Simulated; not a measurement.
All-electron atom: Li+ in [He].

Method: scalar-relativistic Kohn-Sham, exchange-only r2SCAN, spin-polarised, spherical densities, finite nucleus; meta-GGA in the generalised Kohn-Sham scheme; Fermi nuclear charge, rms radius 2.444 fm; computed with a radial shooting solver on a logarithmic mesh with Libxc functionals.

Energy parts (eV):
| part | energy |
|---|---|
| total | -197.070 |
| kinetic | 197.112 |
| electron-nucleus | -438.838 |
| Hartree | 89.611 |
| exchange | -44.955 |

Orbitals (lengths in bohr, moments of r in powers of bohr):
| orbital | occ. | eigenvalue (eV) | <1/r> | <r^4> | <r> |
|---|---|---|---|---|---|
| 1s | 2 | -61.3346 | 2.688 | 0.5556 | 0.5755 |

The highest occupied level is 1s at -61.335 eV. The electron density at the nucleus is 13.87 e/bohr^3 (large components only). Summed over all electrons, <r^2> = 0.9055 bohr^2, which gives a Langevin (diamagnetic) susceptibility term of -0.717 x 10^-6 cm^3/mol. The density falls to 0.001 e/bohr^3 at r = 1.84 bohr.

Time and hardware: the run behind this took 0.02 s of wall time on one thread (processor not recorded).
